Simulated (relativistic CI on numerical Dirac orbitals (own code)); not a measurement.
Forbidden lines of Ac64+

Calculated at this level of theory: Dirac-Coulomb-Breit CI, orbitals from a KLI potential per configuration, model QED (radiative potential, 1s self-energy scaled to tabulated hydrogen-like ionisation energies), unscaled Slater integrals (own radial code, finite nucleus).

Configuration list (outside the closed core [Ne]): 3s²3p⁶3d⁷, 3s²3p⁵3d⁸, 3s²3p⁴3d⁹, 3s3p⁶3d⁸, 3p⁶3d⁹, 3s3p⁵3d⁹, 3s²3p⁶3d⁶4s, 3s²3p⁶3d⁶4p, 3s²3p⁴3d⁸4s, 3s²3p⁶3d⁶4d, 3s²3p⁴3d⁸4p, 3s²3p⁵3d⁷4s, 3s²3p⁶3d⁶4f, 3s²3p⁵3d⁷4p, 3s²3p⁶3d⁵4s², 3s3p⁶3d⁷4s. Levels of other configurations are missing.

```tsv
λ vac (nm)	Lower	Upper	Type	A (s⁻¹)	E lower (10³ cm⁻¹)	E upper (10³ cm⁻¹)
0.43550	3s²3p⁶3d⁷ ⁴F9/2 [1]	3s²3p⁶3d⁶4s ⁶D9/2 [132]	E2	1.21e+10	0.0	22961.9
0.43564	3s²3p⁶3d⁷ ⁴F9/2 [1]	3s²3p⁶3d⁶4s ⁶D7/2 [131]	E2	2.17e+09	0.0	22954.5
0.43824	3s²3p⁶3d⁷ ²P3/2 [2]	3s²3p⁶3d⁶4s ⁶D7/2 [131]	E2	1.90e+09	136.1	22954.5
0.43981	3s²3p⁶3d⁷ ²D5/2 [3]	3s²3p⁶3d⁶4s ⁶D7/2 [131]	E2	1.75e+09	217.7	22954.5
0.45945	3s²3p⁶3d⁷ ⁴F9/2 [1]	3s²3p⁶3d⁶4s ⁴P5/2 [124]	E2	2.96e+10	0.0	21765.1
0.45949	3s²3p⁶3d⁷ ²D5/2 [3]	3s²3p⁶3d⁶4s ⁴P1/2 [126]	E2	5.51e+10	217.7	21980.7
0.46069	3s²3p⁶3d⁷ ⁴F9/2 [1]	3s²3p⁶3d⁶4s ²F7/2 [123]	E2	4.64e+10	0.0	21706.4
0.46144	3s²3p⁶3d⁷ ⁴F9/2 [1]	3s²3p⁶3d⁶4s ⁴F9/2 [122]	E2	2.77e+10	0.0	21671.4
0.46190	3s²3p⁶3d⁷ ²P3/2 [2]	3s²3p⁶3d⁶4s ²D3/2 [125]	E2	4.98e+10	136.1	21785.6
0.46203	3s²3p⁶3d⁷ ⁴F7/2 [4]	3s²3p⁶3d⁶4s ⁶D7/2 [131]	E2	4.77e+09	1310.7	22954.5
0.46234	3s²3p⁶3d⁷ ²P3/2 [2]	3s²3p⁶3d⁶4s ⁴P5/2 [124]	E2	5.71e+09	136.1	21765.1
0.46334	3s²3p⁶3d⁷ ⁴F9/2 [5]	3s²3p⁶3d⁶4s ⁶D7/2 [131]	E2	2.15e+09	1372.3	22954.5
0.46360	3s²3p⁶3d⁷ ²P3/2 [2]	3s²3p⁶3d⁶4s ²F7/2 [123]	E2	1.16e+10	136.1	21706.4
0.46365	3s²3p⁶3d⁷ ²D5/2 [3]	3s²3p⁶3d⁶4s ²D3/2 [125]	E2	2.36e+10	217.7	21785.6
0.46409	3s²3p⁶3d⁷ ²D5/2 [3]	3s²3p⁶3d⁶4s ⁴P5/2 [124]	E2	6.69e+09	217.7	21765.1
0.46486	3s²3p⁶3d⁷ ⁴P5/2 [7]	3s²3p⁶3d⁶4s ⁶D7/2 [131]	E2	7.80e+09	1442.5	22954.5
0.46536	3s²3p⁶3d⁷ ²D5/2 [3]	3s²3p⁶3d⁶4s ²F7/2 [123]	E2	2.66e+10	217.7	21706.4
0.46612	3s²3p⁶3d⁷ ²D5/2 [3]	3s²3p⁶3d⁶4s ⁴F9/2 [122]	E2	2.62e+09	217.7	21671.4
0.46785	3s²3p⁶3d⁷ ²F5/2 [11]	3s²3p⁶3d⁶4s ⁶D7/2 [131]	E2	9.10e+08	1580.0	22954.5
6.1477	3s²3p⁶3d⁷ ⁴P5/2 [7]	3s²3p⁶3d⁷ ²D5/2 [18]	M1	1.65e+07	1442.5	3069.1
6.4113	3s²3p⁶3d⁷ ²D5/2 [3]	3s²3p⁶3d⁷ ²D3/2 [12]	M1	1.24e+07	217.7	1777.4
6.6987	3s²3p⁶3d⁷ ⁴F7/2 [4]	3s²3p⁶3d⁷ ²G7/2 [17]	M1	1.54e+07	1310.7	2803.5
6.7155	3s²3p⁶3d⁷ ²F5/2 [11]	3s²3p⁶3d⁷ ²D5/2 [18]	M1	2.11e+07	1580.0	3069.1
6.8641	3s²3p⁶3d⁷ ⁴F9/2 [1]	3s²3p⁶3d⁷ ²H11/2 [9]	M1	2.60e+06	0.0	1456.8
6.9112	3s²3p⁶3d⁷ ⁴F5/2 [13]	3s²3p⁶3d⁷ ²D3/2 [19]	M1	7.98e+07	2690.1	4137.0
6.9867	3s²3p⁶3d⁷ ⁴F9/2 [5]	3s²3p⁶3d⁷ ²G7/2 [17]	M1	2.10e+07	1372.3	2803.5
7.1209	3s²3p⁶3d⁷ ⁴F9/2 [5]	3s²3p⁶3d⁷ ²H9/2 [15]	M1	2.95e+07	1372.3	2776.6
7.1477	3s²3p⁶3d⁷ ⁴P3/2 [14]	3s²3p⁶3d⁷ ²D3/2 [19]	M1	4.02e+07	2738.0	4137.0
7.2495	3s²3p⁶3d⁷ ⁴F7/2 [4]	3s²3p⁶3d⁷ ⁴F5/2 [13]	M1	8.22e+07	1310.7	2690.1
7.2873	3s²3p⁶3d⁷ ⁴F9/2 [1]	3s²3p⁶3d⁷ ⁴F9/2 [5]	M1	3.10e+07	0.0	1372.3
7.3404	3s²3p⁶3d⁷ ²D5/2 [3]	3s²3p⁶3d⁷ ²F5/2 [11]	M1	1.30e+07	217.7	1580.0
7.4359	3s²3p⁶3d⁷ ²P1/2 [8]	3s²3p⁶3d⁷ ⁴P1/2 [16]	M1	4.82e+07	1449.6	2794.5
7.5712	3s²3p⁶3d⁷ ⁴P3/2 [6]	3s²3p⁶3d⁷ ⁴P3/2 [14]	M1	4.24e+07	1417.2	2738.0
7.5774	3s²3p⁶3d⁷ ²H11/2 [9]	3s²3p⁶3d⁷ ²H9/2 [15]	M1	1.85e+07	1456.8	2776.6
7.6130	3s²3p⁶3d⁷ ²P3/2 [2]	3s²3p⁶3d⁷ ²P1/2 [8]	M1	3.74e+07	136.1	1449.6
7.6294	3s²3p⁶3d⁷ ⁴F9/2 [1]	3s²3p⁶3d⁷ ⁴F7/2 [4]	M1	5.20e+07	0.0	1310.7
7.6546	3s²3p⁶3d⁷ ²P3/2 [2]	3s²3p⁶3d⁷ ⁴P5/2 [7]	M1	1.57e+07	136.1	1442.5
7.7189	3s²3p⁶3d⁷ ⁴P5/2 [7]	3s²3p⁶3d⁷ ⁴P3/2 [14]	M1	3.96e+07	1442.5	2738.0
7.7418	3s²3p⁶3d⁷ ²D3/2 [12]	3s²3p⁶3d⁷ ²D5/2 [18]	M1	1.44e+07	1777.4	3069.1
7.8057	3s²3p⁶3d⁷ ²P3/2 [2]	3s²3p⁶3d⁷ ⁴P3/2 [6]	M1	2.46e+07	136.1	1417.2
7.8559	3s²3p⁶3d⁷ ⁴P3/2 [6]	3s²3p⁶3d⁷ ⁴F5/2 [13]	M1	1.11e+07	1417.2	2690.1
7.9198	3s²3p⁶3d⁷ ²F7/2 [10]	3s²3p⁶3d⁷ ²G7/2 [17]	M1	8.02e+06	1540.9	2803.5
8.1646	3s²3p⁶3d⁷ ²D5/2 [3]	3s²3p⁶3d⁷ ⁴P5/2 [7]	M1	1.42e+07	217.7	1442.5
8.3367	3s²3p⁶3d⁷ ²D5/2 [3]	3s²3p⁶3d⁷ ⁴P3/2 [6]	M1	2.85e+07	217.7	1417.2
9.1488	3s²3p⁶3d⁷ ²D5/2 [3]	3s²3p⁶3d⁷ ⁴F7/2 [4]	M1	5.25e+06	217.7	1310.7
```

Terms are leading LS components. Brackets give the number of a level in order of energy, since labels repeat. The list gives strong lines, with weight on those to low levels, among the lowest 200 of 2750 levels, so that lines to higher ones, which can be the strongest, are missing. Levels whose partners in the same complex of configurations lie outside the list can be far off, and so can their lines. Rates are taken at the computed energies, electric ones in the length gauge.

At this charge energies of transitions that change n are usually good to better than 1 %, and those within a shell (Δn = 0) to a few per cent.

LS names give the leading component of a level, which can be under half, so a name can repeat, a term be missing and a line seem to break the LS rules.

Cost: the run behind this took 1 s of wall time on one thread (processor not recorded).
